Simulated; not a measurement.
PBE against PBE0 for IrC. Each level is taken at its own relaxed geometries (where no basis is named, def2-TZVP with def2 ECPs; DFT functionals carry a dispersion term only where D3 is named).

The structure compared is the lowest at PBE0 among those that both levels reach and that pass the checks made (modes over 15 cm⁻¹, clear bonding, no singlet with degenerate open orbitals and, where defined, T1 under 0.022 for singlets or 0.03 for open shells and <S²> within 0.1 of the pure value). Its geometry at PBE:

```xyz
2

Ir     0.0091     0.0018    -0.8248
C     -0.0091    -0.0018     0.8248
```
Charge 0, spin multiplicity 2.

```csv
quantity,PBE,r2SCAN,B3LYP (VWN5),PBE0
quartet above doublet (kcal/mol),45.5,37.0,42.2,…
mean C–Ir bond of the doublet (Å),1.650,1.638,1.641,…
highest mode of the doublet (cm⁻¹),1135,1167,1152,…
```

Q: Estimate the withheld PBE0 values from the levels shown.

A: 
- quartet above doublet (kcal/mol), PBE0: 40.3
- mean C–Ir bond of the doublet (Å), PBE0: 1.629
- highest mode of the doublet (cm⁻¹), PBE0: 1184

PBE − PBE0: quartet above doublet (kcal/mol) +5.2; mean C–Ir bond of the doublet (Å) +0.020; highest mode of the doublet (cm⁻¹) -49.

Energy differences are electronic, without zero-point terms. Open shells are unrestricted. Multiplicity 6 is left out (unconverged or unlike at the two levels, or too high above the lowest end found). The multiplicity alone is fixed; the levels may sit in different spatial states. CCSD(T) was run as well and its T1 diagnostic is 0.037 or more at all its ends: a warning sign that the checks above can't see in DFT.

PBE0 is itself an approximate functional, so these are differences between two approximations. Differences are taken before rounding.
Like structures have the same bonds, angles within 12° and torsions within 30°; open shells and d-metal species must also agree within 0.045 Å and 12 % in the top mode, and such a diatomic may not be both longer by over 0.015 Å and stiffer by over 3 % at one level, to screen out the grossest mismatches of electronic state.
Spin–orbit coupling is left out, which matters for heavy atoms.
Bonds are judged by distance (1.2 times the sum of covalent radii, 1.32 for bridging hydrogen, 1.5 where pieces are held stiffly; atoms across a flat four-ring of two O, N, S or halogen bridges, and doubly bridged s-block atoms, are not joined).
